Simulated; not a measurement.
`F[SiH]([SiH3])I` + `OCF` → `FCO[SiH3]` + `F[SiH2]I` at 400 K and 1 bar (cleavage of the Si–Si bond).

Gas-phase electronic energies from the program, PBE0-D4/def2-TZVP geometries. CCSD(T)/CBS is the MP2 limit (def2-TZVPP, def2-QZVPP) plus CCSD(T) − MP2 in def2-TZVPP, frozen cores. def2 core potentials past Kr. For I outer-core shells are correlated without core-valence functions, which leaves a few kJ/mol of doubt a bond. One conformer a species, not always the lowest.

```tsv
species	CCSD(T)/CBS energy (Eh)	H − E (kJ/mol)	S (J/(mol·K))
`F[SiH]([SiH3])I`	-977.89058	130.4	396.0
`OCF`	-214.81254	136.0	272.5
`FCO[SiH3]`	-505.12324	185.5	342.5
`F[SiH2]I`	-687.61044	74.8	320.4
```

H − E and S are ideal-gas, rigid-rotor, harmonic terms from PBE0-D4/def2-TZVP, for one conformer and one mirror image of each species. 1 Eh = 2625.50 kJ/mol, R = 8.31446 J/(mol·K).

Task: By hand: ΔE, ΔH, ΔS and ΔG.

Result: ΔE = (-505.12324) + (-687.61044) − (-977.89058) − (-214.81254) = -0.03056 Eh = -80.2 kJ/mol. Δ(H − E) = 185.5 + 74.8 − 130.4 − 136.0 = -6.1, so ΔH = -86.3 kJ/mol. ΔS = 342.5 + 320.4 − 396.0 − 272.5 = -5.6 J/(mol·K). ΔG = -86.3 − 400 × (-5.6)/1000 = -84.1 kJ/mol.

Task: By hand: the equilibrium constant, and the temperature at which ΔG would vanish if ΔH and ΔS stayed fixed.

Result: log₁₀ K = −ΔG/(RT ln 10) = 11.0. ΔG = 0 at ΔH/ΔS = 15411 K, far beyond where these terms or the molecules hold.

The number of gas molecules stays the same, so ΔS is small and ΔH decides. A doubt of 5 kJ/mol in ΔE shifts log₁₀ K by 0.7 here. Other conformers and mirror images would add mixing entropy, several J/(mol·K) or more a flexible species. These are equilibria of isolated gas molecules and say nothing of rates. Largest T1 diagnostic: 0.012 (customary marks: 0.02 for closed shells, 0.045 for open ones).

Wall times of runs on species here (5 to 9 atoms): PBE0-D4/def2-TZVPP single point (4 runs), 0.9 to 3.3 s each; MP2/def2-QZVPP single point (4 runs), 4.3 to 22 s each; PBE0-D4/def2-TZVP relaxation (4 runs), 6.5 to 45 s each; CCSD(T)/def2-TZVPP single point (4 runs), 7.5 s to 1.9 min each; PBE0-D4/def2-TZVP vibrational analysis (4 runs), 22 s to 2 min each. They ran on 2 to 4 threads of Arm Neoverse V1 (where recorded). Some hosts were shared with other jobs. The program was a development build.
